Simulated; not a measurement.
Cartesian coordinates in Å:
```
C 0.186 -2.884 -0.126
O 0.293 -1.540 -0.528
Si -0.952 -0.660 -1.126
O -1.509 -1.269 -2.550
C -0.243 1.023 -1.428
Si 0.849 1.613 -0.064
Cl 1.279 3.623 -0.308
O 0.026 1.413 1.331
C 0.531 1.743 2.605
H 0.035 -3.544 -0.987
H -0.641 -3.029 0.579
H 1.114 -3.171 0.371
H -2.080 -0.675 -0.154
H -2.304 -1.800 -2.524
H -1.056 1.741 -1.575
H 0.336 0.993 -2.358
H 2.168 0.944 -0.009
H 1.495 1.257 2.790
H -0.183 1.397 3.353
H 0.656 2.825 2.709
```

Total charge 0; spin multiplicity 1.

(1) List the CAM-B3LYP/def2-TZVPP orbital energies in eV. (Estimate.)

Answers

(1) The calculation gave: Occupied: -2763.90, -1801.99, -1801.61, -522.56, -522.53, -522.41, -280.19, -280.17, -278.27, -258.69, -197.73, -197.61, -197.61, -146.39, -146.03, -101.78, -101.72, -101.68, -101.39, -101.37, -101.34, -30.12, -30.06, -29.51, -24.37, -21.81, -21.00, -20.68, -17.20, -16.42, -15.68, -14.69, -14.58, -14.41, -14.32, -14.14, -13.67, -13.00, -12.21, -11.77, -11.55, -11.22, -10.99, -10.70, -10.28, -10.22, -9.94, -9.92, -9.56. Lowest empty: 1.45, 1.79, 2.29, 2.31, 2.61, 2.84, 3.05, 3.23.
